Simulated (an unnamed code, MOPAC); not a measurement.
Spin states in the family C20H20Cu4I4N4. All species are isolated molecules in the gas phase. Each species was relaxed from one start; no search for lower structures was made at this level. In the def2 sets, heavy atoms carry core potentials.

Quantity: adiabatic spin-state energy, in kcal/mol. Semi-empirical values (MOPAC) are differences of heats of formation.

Level 1: B3LYP-D3(BJ)/def2-SVP // PBE-D3(BJ)/def2-SVP (unnamed code)
Level 2: PBE-D3(BJ)/def2-SVP (unnamed code)
Level 3: PBE0-D3(BJ)/def2-SVP // PBE-D3(BJ)/def2-SVP (unnamed code)
Level 4: PM6 // PBE-D3(BJ)/def2-SVP (MOPAC)

```tsv
species	level 1	level 2	level 3	level 4
Cu4I4(pyridine)4, cubane-type cluster (pyridine SMILES c1ccncc1): multiplicity 3 minus multiplicity 1	71.8	49.6	73.2	74.6
```
